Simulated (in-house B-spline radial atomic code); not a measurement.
## Ionising Am²⁺ with different functionals

Computed with an all-electron radial atomic-structure program (B-spline basis): scalar-relativistic (spin-free X2C) Hamiltonian, Fermi nucleus of rms radius 5.9048 fm, spin-polarised at highest spin, spherical fractional occupations for the functionals, the average over the highest-spin determinants for Hartree-Fock. The ionisation energy is the difference of two self-consistent energies, [Rn] 5f7 → [Rn] 5f6, without Breit or QED terms; ε is the level of the shell that loses the electron (its least bound occupied spin orbital). There is no spin-orbit coupling in this Hamiltonian.

Hybrids are left out here: with spherical fractional occupations of an open shell their exact exchange keeps a self-interaction that integer-occupation calculations don't have.

```csv
method,rung,ΔSCF (eV),-ε(5f) (eV)
Hartree-Fock,Hartree-Fock,21.38,23.96
LDA VWN5,LDA,24.01,17.37
LDA PW92,LDA,24.00,17.37
LDA exchange-only,LDA,22.65,16.10
PBE,GGA,23.85,17.22
PBEsol,GGA,23.86,17.22
BLYP,GGA,23.58,16.96
RPBE,GGA,23.81,17.18
PW91,GGA,23.91,17.28
BP86,GGA,23.89,17.25
AM05,GGA,23.84,17.19
OLYP,GGA,24.09,17.38
TPSS,meta-GGA,23.77,17.12
SCAN,meta-GGA,23.83,17.19
r2SCAN,meta-GGA,23.98,17.31
revTPSS,meta-GGA,23.77,17.12
```

(1) How do they compare with the NIST value?

Results:

(1) NIST lists 21.7 eV ± 0.4 (semi-empirical, ground level to ground level). Errors run from -0.32 to +2.39 eV. The correlated functionals all miss on the same side by more than they spread, so the cause is common to them (spin-orbit coupling, Breit-QED terms, multiplet and fine-structure energies, or a listed next ion that isn't the cheapest removal here) and closeness doesn't rank the functionals. Hartree-Fock also lacks correlation.

Cost: 16 timed runs behind this needed 0.48 to 0.95 s of wall time each (median 0.56 s), on one thread (processor not recorded).
